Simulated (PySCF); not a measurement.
methylenecyclopropane (C$_{4}$H$_{6}$), singlet, geometry from GFN2-xTB, atoms displaced at random by about 0.05 Å a coordinate. Base run: PBE0/STO-3G in PySCF.

PySCF was given this input:
```python
from pyscf import gto, scf, dft
from pyscf.geomopt import geometric_solver

mol = gto.Mole()
mol.atom = '''
    C    -0.00406087    0.01461558    0.28640896
    C    -0.04111586   -0.70332093   -0.92136390
    C    -0.05260676    0.77568074   -0.95502826
    C    -0.04464926    0.01767555    1.60168932
    H    -0.90978254   -1.26224423   -1.15708040
    H     0.95196467   -1.19944534   -1.28814991
    H     0.83999152    1.21112366   -1.22023651
    H    -0.96706858    1.29053123   -1.29739129
    H     0.01509511   -0.99400408    2.22059830
    H    -0.01234626    0.94645516    2.08558354
'''
mol.basis = 'sto-3g'
mol.verbose = 3
mol.build()

def method(m):
    mf = dft.RKS(m)
    mf.xc = 'pbe0'
    return mf

conv, mol_eq = geometric_solver.kernel(method(mol), maxsteps=100)
print('optimisation converged:', conv)
print(mol_eq.tostring(format='xyz'))
mf = method(mol_eq)
mf.kernel()
```

The base run was repeated with changes; each row names its change, and settings that it needs were set with it.

| change | ΔE vs base (µEh) | optimiser steps | core-seconds (rough) |
|---|---|---|---|
| base | 0.0 | 12 | 30 |
| coordsys = dlc | 0.0 | 12 | 30 |
| coordsys = cart | 3.2 | 20 | 40 |
| coordsys = prim | 0.0 | 12 | 30 |
| convergence_set = GAU_TIGHT | 0.0 | 16 | 40 |
| coordsys = hdlc | 0.3 | 12 | 30 |
| convergence_set = NWCHEM_LOOSE | 0.0 | 12 | 30 |
